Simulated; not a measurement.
A trace of molecular dynamics of FH$_{2}$NSn (5 atoms, charge 0, multiplicity 1).

These are results of RKS PBE-D4/def2-SVP, not measurements.

- ensemble: NVT, Nosé–Hoover chain
- set temperature: 500 K
- thermostat: time constant 20 fs, chain length 3
- seed: 411195

```csv
time (fs),T (K),potential energy less start (eV),conserved less start (meV/atom)
0.0,500,0.000,0.00
6.0,2685,2.985,784.57
12.0,10925,4.539,2047.72
18.0,8739,8.846,6148.90
24.0,3557,7.928,6140.78
30.0,21415,12.193,10836.18
36.0,1219,13.047,10820.31
42.0,267,13.068,10819.61
48.0,120,13.052,10819.44
54.0,74,13.043,10819.45
60.0,68,13.031,10819.47
66.0,96,13.008,10819.49
72.0,170,12.969,10819.54
78.0,329,12.897,10819.64
84.0,656,12.761,10819.94
90.0,1303,12.464,10821.06
96.0,2430,11.711,10825.65
102.0,4307,9.578,10850.66
108.0,4175,4.028,10530.55
114.0,32086,10.447,19377.00
120.0,4664,7.207,36885.80
```

Problem. Can this run be trusted? Judge the integration.

Solution. The conserved energy changed by up to 37000 meV per atom, so the integration failed: the time step of 3 fs is too long for the fastest motions that this run met, and the later frames carry no physical meaning.

Time of the run: 33 s on 1 thread of Intel(R) Xeon(R) Platinum 8375C CPU @ 2.90GHz (Ice Lake), on a shared host, peak memory 0.23 GiB.
